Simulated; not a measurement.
Species: Al19As19H44 rod of 8 cages, charge 0, multiplicity 1, gas phase. Level: PBE-D3(BJ)/def2-SVP.  1 Ha = 27.2114 eV.

```json
[
 {"state (all at the geometry of the parent)": "parent, N electrons", "total energy (Ha)": "-47099.83727"},
 {"state (all at the geometry of the parent)": "N − 1 electrons", "total energy (Ha)": "-47099.60805"},
 {"state (all at the geometry of the parent)": "N + 1 electrons", "total energy (Ha)": "-47099.91991"}
]
```

The Kohn–Sham HOMO–LUMO gap of the parent is 1.24 eV, and the atom farthest from the centroid lies 11.2 Å from it.

Work out the vertical ionisation energy, the vertical electron affinity and the fundamental gap. Read what the fundamental gap exceeds the Kohn–Sham gap by as a charging energy e²/C, and give C and the radius of a conducting sphere of that capacitance.

IE = E(N − 1) − E(N) = 0.22922 Ha = 6.24 eV. EA = E(N) − E(N + 1) = 0.08264 Ha = 2.25 eV. Both are measured against an electron at rest far away. Fundamental gap IE − EA = 3.99 eV. The basis has no diffuse functions, which puts the anion too high, so the affinity is too small and the gap too large. Charging energy U = 3.99 − 1.24 = 2.75 eV. C = e²/U = 0.1602 aF·eV / 2.75 eV = 0.058 aF. A sphere has C = 4πε₀R, so R = 14.40 eV·Å / U = 5.2 Å, against 11.2 Å to the farthest nucleus. The reading is a model: it holds as far as a semilocal functional adds the electron as a classical charge, and a dielectric around the species lowers U.
